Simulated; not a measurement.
Start from `C[O][Ga]([CH3])[F]` and change one atom or group to get `C[O][Ga]([CH3])[SH]`.

PBE0-D4/def2-TZVP geometries, multiplicity 1. Each molecule was computed in one conformer, which needn't be the lowest.

Scalar relativity is left out up to krypton.

```
                                          property  `C[O][Ga]([CH3])[F]`
    size of the dipole moment (PBE/def2-TZVPP) / D                  3.55
               HOMO–LUMO gap (PBE/def2-TZVPP) / eV                  5.22
  size of the dipole moment (B3LYP/def2-TZVPP) / D                  3.73
size of the dipole moment (ωB97M-V/def2-TZVPP) / D                  3.69
             HOMO–LUMO gap (B3LYP/def2-TZVPP) / eV                  7.09
           HOMO–LUMO gap (ωB97M-V/def2-TZVPP) / eV                 11.73
```

Problem. Give the same properties after the change, and the shifts. (Estimate.)

Solution. Computed: 
```json
{"property": "size of the dipole moment (PBE/def2-TZVPP) / D", "`C[O][Ga]([CH3])[SH]`": "2.08", "shift": "-1.47"}
{"property": "HOMO–LUMO gap (PBE/def2-TZVPP) / eV", "`C[O][Ga]([CH3])[SH]`": "4.88", "shift": "-0.34"}
{"property": "size of the dipole moment (B3LYP/def2-TZVPP) / D", "`C[O][Ga]([CH3])[SH]`": "2.16", "shift": "-1.57"}
{"property": "size of the dipole moment (ωB97M-V/def2-TZVPP) / D", "`C[O][Ga]([CH3])[SH]`": "2.19", "shift": "-1.50"}
{"property": "HOMO–LUMO gap (B3LYP/def2-TZVPP) / eV", "`C[O][Ga]([CH3])[SH]`": "6.47", "shift": "-0.62"}
{"property": "HOMO–LUMO gap (ωB97M-V/def2-TZVPP) / eV", "`C[O][Ga]([CH3])[SH]`": "10.88", "shift": "-0.85"}
```

Dipoles are sizes alone; their direction can turn.

B3LYP here is the variant with VWN-RPA as its local correlation; programs differ in this.

Positive LUMOs are unbound, so they and the gaps depend on the basis.

Wall-clock times of runs on species here (11 to 12 atoms): PBE0-D4/def2-TZVPP single point (2 runs), 6 to 18 s each on 2 threads, plus one NVIDIA H100 GPU for one of the runs; PBE0-D4/def2-TZVP vibrational analysis (2 runs), 88 s to 3.4 min each on one NVIDIA H100 GPU, with 2 threads. The processor was AMD EPYC 7R13 (where recorded). Some hosts and some GPUs were shared, so the times are rough. The program was a development build.
